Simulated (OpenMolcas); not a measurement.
Pd2+ (d8) in a complex was computed by CASSCF with the d shell active (OpenMolcas, ANO-RCC-VDZP on the metal). Its lowest spin-free states, and all those of the highest spin:

| 2S+1 | Degeneracy | E (cm-1) |
| --- | --- | --- |
| 3 | 1 | 0.0 |
| 1 | 1 | 10047 |
| 3 | 1 | 13574 |
| 1 | 1 | 13597 |
| 3 | 2 | 17162 |
| 3 | 2 | 24084 |
| 1 | 1 | 25985 |
| 3 | 1 | 26795 |
| 1 | 1 | 26923 |
| 1 | 2 | 28270 |
| 1 | 2 | 34090 |
| 1 | 1 | 36400 |
| 3 | 2 | 37797 |
| 3 | 1 | 38734 |

Task: Is the site octahedral, tetrahedral or cube-like, axial, or of lower symmetry?

Result: The states with 2S+1 = 3 have orbital degeneracies 1, 1, 2, 2, 1, 2, 1. There are pairs but no triples, so the site is axial: not cubic, but with a proper or improper axis of order three or more. The run had Pd2+ with 6 ligands (hydrogen cyanide (N-bound)) in tetragonal octahedral coordination (D4h) at 2.24 Å, the axial distance 2.061 Å. Ligand basis ANO-RCC-VDZP.

Without dynamic correlation the repulsion within the d shell is too large (B by tens of per cent), so at a given field states of lower spin stand too high. Real 4d8 and 5d8 ions are as a rule square planar and diamagnetic. The least metal-like active orbital is 84 % on the metal (Löwdin) and no ligand orbital is active, so the numbers are rough. With metal d orbitals alone the field can be off either way by tens of per cent. Ligand-to-metal charge-transfer states are missing. With no ligand orbital active B as a rule stays too high, so bands that hang on it stand too high and its fall with covalency is understated. No π* orbital is active, which lowers the field, and the bond length is a model value, so 10Dq can be off either way by tens of per cent, and charge-transfer states below the high d-d states are missing. No measured value stands beside these numbers; the geometry is a model, was not optimised and need not be the one that this ion takes.

Run time: the OpenMolcas run behind this (19 atoms in its input) took 83 s of wall time on one thread of Intel Xeon Platinum 8259CL (Skylake/Cascade Lake). Command: `OMP_NUM_THREADS=1 MOLCAS_MEM=2457 MOLCAS_PROJECT=a pymolcas a.inp > a.log`. The host was shared with other jobs.
